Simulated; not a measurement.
The numbers below are computed, except where a source is named.
Task: These are the eigenvalues of the occupied orbitals of an atom or ion with whole-number occupations (eV). Code: a radial shooting solver on a logarithmic mesh with Libxc functionals. Model: scalar-relativistic Kohn-Sham, PBE, spin-polarised, spherical densities, finite nucleus; Fermi nuclear charge, rms radius of each element as measured or else 0.836 A^(1/3) + 0.57 fm.

orbital  eigenvalue
1s down   -132057.9
1s up     -132057.9
2s up     -25206.70
2s down   -25206.68
2p up     -20540.29
2p down   -20540.28
3s up     -6471.393
3s down   -6470.797
3p up     -5191.654
3p down   -5191.023
3d up     -4167.900
3d down   -4167.406
4s up     -1698.267
4s down   -1697.888
4p up     -1280.944
4p down   -1280.632
4d up     -891.3810
4d down   -891.0330
4f up     -490.0552
4f down   -489.4901
5s up     -385.3181
5s down   -383.4740
5p up     -253.2709
5p down   -250.8774
5d up     -122.5258
5d down   -119.6678
6s up      -55.3710
6s down    -52.7062
6p up      -24.5559
6p down    -22.6539
5f up       -4.7215
7s up       -4.0492
7s down     -3.7903
5f down     -1.9879

Which element is it, and in what charge state? The configuration may be excited. Open shells, if any, are filled with parallel spins first.

Result: Z = 97, berkelium, charge 0: Bk in [Rn] 5f9 7s2. The list shows which subshells hold electrons but not how many an open one holds; the 1s level, -4853 hartree, gives Z - s = 98.5 by -(Z - s)^2/2, which with screening and relativity narrows Z to a few neighbours, and the depths of the outer levels then fix element, charge and occupations together.

Time and hardware: the run behind this needed 2.3 s of wall time on one thread (processor not recorded).
